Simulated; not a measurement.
Polarisabilities and homonuclear dispersion coefficients (atomic units). All-electron calculation, scalar-relativistic Kohn-Sham, LB94 model potential, spin-unpolarised, spherical densities, finite nucleus; Fermi nuclear charge, rms radius of each element as measured or else 0.836 A^(1/3) + 0.57 fm. Program: a radial shooting solver on a logarithmic mesh with Libxc functionals. Response by self-consistent Sternheimer equations with the Hartree and adiabatic LDA kernel, the relativistic mass of each level held fixed and spin-orbit coupling left out. For heavy and open-shell atoms this level of theory can miss by tens of per cent. "Uncoupled" leaves out the induced potential. Quadrupole and octupole values are given only where no p, d or f shell is open.

| species | configuration | alpha1 (bohr^3) | alpha1, uncoupled | alpha2 (bohr^5) | alpha3 (bohr^7) | C6 | C8 | recommended alpha1 |
|---|---|---|---|---|---|---|---|---|
| Kr+ | [Ar] 3d10 4s2 4p5 | 10.65 | 16.63 | - | - | 65.18 | - | - |
| K2+ | [Ne] 3s2 3p5 | 4.053 | 6.467 | - | - | 13.95 | - | - |
| Si3+ | [Ne] 3s1 | 5.658 | 7.189 | 10.89 | 39.82 | 9.511 | 122.5 | - |
| Th | [Rn] 6d2 7s2 | 119.2 | 216.8 | - | - | 2009 | - | 217 +/- 54 |
| P | [Ne] 3s2 3p3 | 27.70 | 42.07 | - | - | 205.6 | - | 25 +/- 1 |
| K3+ | [Ne] 3s2 3p4 | 3.042 | 4.976 | - | - | 8.328 | - | - |

Recommended values: Schwerdtfeger and Nagle, table of static dipole polarisabilities (2023 update), measured or computed.

Beside tabulated values, note that spin-unpolarised runs miss the spin-polarisation part of the exchange energy of open shells.

Run times: 6 timed runs behind this needed 0.31 to 4.9 s of wall time each (median 0.38 s), on one thread (processor not recorded).
